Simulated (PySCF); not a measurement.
Screening by computed properties: pick the candidate that meets the target.

Each SMILES stands for a single optimised conformer of the isolated species, non-relativistic unless stated. Electronic properties by PySCF.

The conformers computed, where there is a choice (atom-mapped SMILES and torsion angles):
- `[H]/[N:5]=[C:4](\[CH2:3][O:2][CH3:1])[CH2:6][C:7]#[C:8][SiH3:9]`: C1–O2–C3–C4 179°, O2–C3–C4–N5 1°, C3–C4–C6–C7 -57°
- `[CH3:1][c:2]1[n:3][n:4][c:5]([CH:6]2[CH2:7][CH2:8]2)[s:9]1`: N4–C5–C6–C7 -146°
- `[CH2:1]=[C:2]([CH3:3])/[CH:4]=[C:5](/[F:6])[CH+:7][CH3:8]`: C1–C2–C4–C5 179°, C4–C5–C7–C8 -179°
- `[CH3:1][C@@H:2]([CH2:3][C:4]#[N:5])[C:6](=[O:7])[CH2:8][SiH3:9]`: C1–C2–C3–C4 -62°, C1–C2–C6–O7 -96°, C2–C6–C8–Si9 93°
- `[CH3:1][O:2][SiH2:3][C@@H:4]([CH3:5])[CH:6]([F:7])[F:8]`: C1–O2–Si3–C4 -179°, O2–Si3–C4–C5 59°, Si3–C4–C6–F7 53°
- `[F:1][Si:2]([F:3])([F:4])[Si@@H:5]([PH2:6])[CH:7]1[CH2:8][CH2:9]1`: F1–Si2–Si5–P6 51°, Si2–Si5–C7–C8 24°, H–P6–Si5–Si2 -76°, H–P6–Si5–Si2 -169°
- `[CH3:1][O:2][C:3]([CH3:4])([CH3:5])[SiH2:6][C:7](=[O:8])[OH:9]`: C1–O2–C3–C4 63°, O2–C3–Si6–C7 179°, C3–Si6–C7–O8 1°, H–O9–C7–Si6 180°

Task: Wanted: HOMO–LUMO gap between 6.3 eV and 7 eV (PBE0/pcSseg-1) and smallest rotational constant below 0.7 GHz (GFN2-xTB), at GFN2-xTB geometries. Which candidate meets both?
A. `C=C(C)/C=C(/F)[CH+]C`
B. `Cc1nnc(C2CC2)s1`
C. `CO[SiH2][C@@H](C)C(F)F`
D. `C[C@@H](CC#N)C(=O)C[SiH3]`
E. `[H]/N=C(/CC#C[SiH3])COC`
F. `c1cnc(c(n1)F)C`

Result: D. Computed values:
```csv
species,HOMO–LUMO gap,smallest rotational constant
C=C(C)/C=C(/F)[CH+]C,3.69 eV,0.917 GHz
c1cnc(c(n1)F)C,6.19 eV,1.401 GHz
Cc1nnc(C2CC2)s1,6.40 eV,0.807 GHz
C[C@@H](CC#N)C(=O)C[SiH3],6.67 eV,0.636 GHz
[H]/N=C(/CC#C[SiH3])COC,7.15 eV,0.467 GHz
CO[SiH2][C@@H](C)C(F)F,8.82 eV,0.721 GHz
```

Task: Wanted: HOMO energy below -7.8 eV (PBE0/pcSseg-1) and dipole moment above 2 D (PBE0/pcSseg-1), at GFN2-xTB geometries. Which candidate meets both?
A. `C[C@@H](CC#N)C(=O)C[SiH3]`
B. `[H]/N=C(/CC#C[SiH3])COC`
C. `F[Si](F)(F)[Si@@H](P)C1CC1`
D. `C(C)(OC)([SiH2]C(=O)O)C`

Result: C. Computed values:
```
                   species  HOMO energy  dipole moment
F[Si](F)(F)[Si@@H](P)C1CC1     -7.91 eV         3.82 D
 C[C@@H](CC#N)C(=O)C[SiH3]     -7.64 eV         4.11 D
   C(C)(OC)([SiH2]C(=O)O)C     -7.46 eV         0.54 D
   [H]/N=C(/CC#C[SiH3])COC     -7.36 eV         3.04 D
```

Run times: 8 timed runs behind this (PBE0/pcSseg-1 NMR shielding; inputs of 13 to 21 atoms) took 18 to 75 s of wall time each (median 45 s), on one thread of various Arm Neoverse and Intel Xeon processors. The hosts were shared with other jobs, which can slow a run.
